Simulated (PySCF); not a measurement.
Compound: 4,4-dimethylpent-2-ynenitrile, C7H9N.
Structure used (PBE0-D3(BJ)/def2-SVP), in Å, numbered top down from 1:
```xyz
17
C7H9N angstrom
C     -1.5378    0.0600    1.4012
C     -0.7973   -0.0469    0.0590
C     -1.5079    0.8019   -1.0068
C     -0.7283   -1.5143   -0.3922
C      0.5662    0.4583    0.2313
C      1.6991    0.8787    0.3744
C      2.9785    1.3542    0.5358
N      4.0612    1.7566    0.6723
H     -2.5657   -0.3168    1.2860
H     -1.5884    1.1035    1.7443
H     -1.0368   -0.5345    2.1791
H     -2.5361    0.4338   -1.1460
H     -0.9861    0.7437   -1.9730
H     -1.5568    1.8582   -0.7048
H     -1.7481   -1.9065   -0.5272
H     -0.2152   -2.1356    0.3561
H     -0.1914   -1.6110   -1.3470
```

Computed, not measured: PySCF, PBE0-D3(BJ)/def2-SVP geometry optimisation, gas phase.

Masses are those of the commonest isotopes; rigid-rotor values at the optimised geometry. 

**Question.** Give the principal moments of inertia and the rotational constants in cm⁻¹.

**Answer.** Ia = 111.57, Ib = 558.56, Ic = 558.56 u·Å²; 505379 MHz·u·Å²/I gives 4530, 904.8 and 904.8 MHz, that is A = 0.15109, B = 0.03018, C = 0.03018 cm⁻¹.

**Question.** What kind of rotor is it?

**Answer.** A prolate symmetric top, as the point group C3v requires two equal moments; Ray's κ = -1.000.

**Question.** Where do the R-branch lines fall?

**Answer.** The dipole of 5.37 D lies along the symmetry axis, so ΔK = 0 and J+1 ← J falls at 2B(J+1) for every K: 1.81 GHz, 3.62 GHz, 5.43 GHz, 7.24 GHz, 9.05 GHz for J = 0 to 4.

**Question.** Estimate the classical rotational partition function at 10 K, 100 K and 500 K.

**Answer.** Point group C3v, symmetry number σ = 3; q = (√π/σ)·√((kT/h)³/(ABC)), k/h = 20836.6 MHz/K: 923 at 10 K, 29200 at 100 K, 326000 at 500 K.

No PBE0-D3(BJ)/def2-SVP frequencies stand behind this structure, so it isn't proved a minimum. These are rigid-rotor constants of the computed structure; measured ground-state constants (B0) also hold zero-point vibration.

Cost: the PBE0-D3(BJ)/def2-SVP geometry optimisation behind this (17 atoms in its input) took 75 s on one thread of Intel Xeon at 2.7 GHz, with a peak memory of 0.89 GiB. The host was shared with other jobs, which can slow a run.
